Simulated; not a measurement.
Species: neutral uranium. Configuration: [Rn] 5f2 6d1 7s2 7p1 (not the ground configuration). Method: scalar-relativistic Kohn-Sham, PBE, spin-polarised, spherical densities, finite nucleus; open shells are filled with parallel spins first (spin-orbit coupling, left out, can overturn this in heavy ions); Fermi nuclear charge, rms radius 5.8571 fm; computed with a radial shooting solver on a logarithmic mesh with Libxc functionals.

X-ray form factor f0, the Fourier transform of the density (f0(0) = 92):

sin(theta)/lambda (1/angstrom)  f0 (electrons)
0.05                                    90.003
0.1                                     85.747
0.15                                    81.191
0.2                                     76.787
0.25                                    72.550
0.3                                     68.533
0.4                                     61.395
0.5                                     55.410
0.6                                     50.272
0.8                                     41.833
1                                       35.374
1.25                                    29.177
1.5                                     24.274
2                                       17.609

The calculation behind this took 0.46 s of wall time on one thread (processor not recorded).
